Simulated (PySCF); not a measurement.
Y2(mu-F)2(F)4 (F6Y2), SMILES [F][Y]([F])[F].[F][Y]([F])[F] (of the two monomers; the molecule is their bridged dimer), neutral, multiplicity 1.

Coordinates come from a B3LYP-D3(BJ)/def2-SVP optimisation. The def2 effective core potentials stand for the cores of Y; spin–orbit coupling is left out.

Two levels are set side by side: PBE/def2-TZVP (PySCF) and r2SCAN/def2-TZVP (PySCF). Same geometry, gas phase. Differences are taken from unrounded values.

```csv
quantity,r2SCAN
orbital gap (eV),7.05
highest occupied level (eV),-9.26
lowest empty level (eV),-2.21
```

**Question.** What does PBE give, and how far is it from r2SCAN? (The exact figures need the calculation; the answer reports its results.)

**Answer.** 
```json
[
 {"quantity": "orbital gap (eV)", "PBE": "6.17", "PBE minus r2SCAN": "-0.88"},
 {"quantity": "highest occupied level (eV)", "PBE": "-8.83", "PBE minus r2SCAN": "0.43"},
 {"quantity": "lowest empty level (eV)", "PBE": "-2.66", "PBE minus r2SCAN": "-0.45"}
]
```

Rough cost on one machine, each run with all the roots and properties that it gave: r2SCAN against PBE about 2 times.
